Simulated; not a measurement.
Basis-set extrapolation for `OC1(S)NB1F` (PBE0-D4/def2-TZVP geometry, frozen core). Multiplicity 1, RHF reference.

```
                      def2-TZVPP   def2-QZVPP
                 HF  -690.738369  -690.763051
    MP2 correlation    -1.119056    -1.210231
CCSD(T) correlation    -1.191673      not run
```

Energies in hartree. Use E(X) = E(∞) + A·exp(−7.88·√X) for Hartree–Fock and E(X) = E(∞) + B·X^(−2.97) for correlation, with X = 3 and 4, and add CCSD(T) minus MP2 of the smaller set to the MP2 limit.

Task: What is the CCSD(T) energy at the basis-set limit?

Result: HF limit: -690.763051 + (-0.024682) × 0.13774 = -690.76645. MP2 limit: -1.210231 + (-0.091175) × 0.74074 = -1.27777. Higher-order term: -1.191673 − (-1.119056) = -0.07262. Total: -692.11684 hartree, 490.4 kJ/mol below CCSD(T)/def2-TZVPP.

Wall-clock times of runs on this molecule (9 atoms): PBE0-D4/def2-TZVPP single point, 3.4 s; PBE0-D4/def2-TZVP vibrational analysis, 3 min. They ran on 4 threads of virtual AMD Turin. The hosts were shared, and the program was a development build.
